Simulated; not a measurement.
Reaction (ligand exchange at a Ge–C bond): `C[CH2][GeH2][Cl]` + `N[Si](F)(F)Cl` → `F[Si](F)(Cl)[NH][GeH2][Cl]` + `CC`

Isolated molecules relaxed with PBE0-D4/def2-TZVP; ΔE leaves out vibrations. CCSD(T)/CBS is the MP2 limit (def2-TZVPP, def2-QZVPP) plus CCSD(T) − MP2 in def2-TZVPP, frozen cores. This one scheme is used for every species. Functionals use def2-TZVPP. For Ge outer-core shells are correlated without core-valence functions, which leaves a few kJ/mol of doubt a bond. Scalar relativity is left out up to krypton. Each species was taken in one conformer, which may not be the lowest.

`C[CH2][GeH2][Cl]`:

Z-matrix (Å, degrees):
```
C
C 1 1.521
H 1 1.093 2 111.6
H 1 1.093 2 111.1 3 -120.0
H 1 1.092 2 111.2 3 120.1
Ge 2 1.949 1 113.2 3 -60.9
H 2 1.095 1 111.3 3 59.6
H 2 1.093 1 111.2 3 178.5
Cl 6 2.168 2 107.3 1 -60.5
H 6 1.538 2 112.6 1 55.5
H 6 1.537 2 113.4 1 -177.4
```

`N[Si](F)(F)Cl`:

```xyz
7

N     0.743    0.105   -0.791
Si   -0.434   -0.200    0.364
F    -1.813   -0.422   -0.366
F    -0.039   -1.503    1.160
Cl   -0.748    1.246    1.754
H     1.722    0.040   -0.565
H     0.569    0.734   -1.556
```

`F[Si](F)(Cl)[NH][GeH2][Cl]`:

Cartesian coordinates in Å:
```
F -0.895 -0.637 2.505
Si -0.514 -1.072 1.036
F 0.049 -2.540 1.184
Cl -2.178 -1.144 -0.106
N 0.610 -0.023 0.350
Ge 0.506 0.945 -1.205
Cl -0.734 2.677 -0.894
H 1.390 0.240 0.938
H -0.152 0.104 -2.294
H 1.917 1.449 -1.514
```

`CC`:

```xyz
8

C     0.502    0.390   -0.416
C    -0.502   -0.390    0.416
H     0.822    1.300    0.095
H     1.396   -0.204   -0.621
H     0.077    0.686   -1.378
H    -0.822   -1.300   -0.095
H    -1.396    0.204    0.621
H    -0.077   -0.686    1.378
```

**Question.** Is it downhill or uphill in electronic energy at CCSD(T)/CBS, and by how much? (An estimate is asked.)

**Answer.** The program gave: Downhill: ΔE = -0.31 eV.

**Question.** What do these levels give: PBE-D4, r2SCAN-D4, ωB97X-V, B2PLYP, r2SCAN, PBE0, HF/def2-TZVPP, MP2/def2-TZVPP, SCS-MP2/def2-TZVPP, CCSD/def2-TZVPP, HF/def2-QZVPP, SCS-MP2/def2-QZVPP? (Estimate.)

**Answer.** Computed: PBE-D4 -0.29, r2SCAN-D4 -0.32, ωB97X-V -0.34, B2PLYP -0.33, r2SCAN -0.30, PBE0 -0.27, HF/def2-TZVPP -0.40, MP2/def2-TZVPP -0.35, SCS-MP2/def2-TZVPP -0.37, CCSD/def2-TZVPP -0.34, HF/def2-QZVPP -0.40, SCS-MP2/def2-QZVPP -0.35 eV.

Largest T1 diagnostic among the species: 0.011.

The D4 term adds −0.06 eV with B3LYP and −0.04 eV with PBE0; it sums over pairs of atoms, weighted by their polarisabilities, and B3LYP, whose exchange is more repulsive, gets the larger term. In def2-TZVPP, CCSD(T) changes the Hartree–Fock value by +0.05 eV (the triples alone add −0.00 eV) and MP2 changes it by +0.05 eV.

B3LYP here is the variant with VWN-RPA as its local correlation; programs differ in this.

Wall times of runs on species here (7 to 11 atoms): PBE-D4/def2-TZVPP single point (4 runs), 0.75 to 3.3 s each on 2 to 4 threads, plus one NVIDIA H100 GPU for one of the runs; wB97X-V/def2-TZVPP single point (4 runs), 2.4 to 51 s each on 2 to 4 threads, plus one NVIDIA H100 GPU for one of the runs; CCSD(T)/def2-TZVPP single point (4 runs), 6 s to 2.5 min each on 2 to 4 threads, plus one NVIDIA H100 GPU for 2 of the runs; CCSD(T)/def2-QZVPP single point (2 runs), 40 s to 4.8 min each on 2 threads, plus one NVIDIA H100 GPU for one of the runs. The processor was AMD EPYC 7R13 (where recorded). Some hosts and some GPUs were shared, so the times are rough. The program was a development build.
